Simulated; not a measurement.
The multiplicity was assumed; other spin states weren't computed. def2 core potentials replace the inner electrons of In.

Species: In2P2 cluster started as a rhombus (charge 0, multiplicity 1), formula In₂P₂.

**Question.** How many basis functions does the program with frozen-core CCSD(T)/def2-TZVPP // PBE0-D3(BJ)/def2-SVP use, how many core orbitals are frozen, and how many electrons are correlated?

**Answer.** 184 basis functions and 18 frozen orbitals, which leaves 36 correlated electrons (filled d shells below the valence shell are correlated). Core time is of the order of minutes.
